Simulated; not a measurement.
Results at the PBE0-D4/def2-TZVP geometry: LUMO energy (PBE/def2-TZVPP) -1.15 eV; size of the dipole moment (ωB97M-V/def2-TZVPP) 0.77 D; HOMO energy (PBE/def2-TZVPP) -5.12 eV.

Each molecule was computed in one conformer, which needn't be the lowest.

Question: Which molecule gave them?
A. `C[CH](C)[InH2]`
B. `C[CH](C)[In]([NH2])[NH2]`
C. `C[O][In]([F])[Cl]`
D. `[OH][In]([OH])[OH]`

Answer: B. The others give `C[CH](C)[InH2]`: -2.31, 0.84, -5.69; `[OH][In]([OH])[OH]`: -2.81, 0.00, -6.97; `C[O][In]([F])[Cl]`: -3.51, 1.43, -6.78.

Wall-clock times of runs on species here: PBE0-D4/def2-TZVP vibrational analysis (3 runs), 2 to 10 min each. They ran on 2 to 4 threads of Arm Neoverse V1 (where recorded). Some shared hosts; development build.
